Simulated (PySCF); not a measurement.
## How methods differ on the ionisation energy of Cf(61+)

Cf(61+) [Kr] 4d1 (2D) → Cf(62+) [Kr] (1S), as a difference of total energies. All numbers are calculated (PySCF 2.14, scalar relativity by spin-free X2C-1e, in an uncontracted even-tempered set (18 s from 9.5 bohr⁻², ratio 2.5; 14 p from 12 bohr⁻², ratio 2.5; 8 d from 12 bohr⁻², ratio 2.5; 4 f from 50 bohr⁻², ratio 2.7; 3 g from 75 bohr⁻², ratio 2.7)). Correlated levels: outer shells: [Ar] 3d10 frozen; virtual orbitals above 40 to 60 times the deepest correlated orbital energy dropped. The calculations carry no spin-orbit coupling.

```
                method  ionisation energy (eV)
                   UHF                  3949.1
                   LDA                  3952.3
                   PBE                  3952.6
                  PBE0                  3952.2
                r2SCAN                  3951.4
    MP2 (outer shells)                  3948.8
SCS-MP2 (outer shells)                  3948.8
```

A first-order spin-orbit estimate (lowest level to lowest level, LS coupling) adds 49.417 eV.

Breit and QED terms and the two-electron picture change are absent.

First order in ζ underestimates the shift of j = l − 1/2 levels at high Z.

For comparison: 3998 ± 12 eV (theoretical estimate listed by NIST; NIST Atomic Spectra Database, ionization energies).
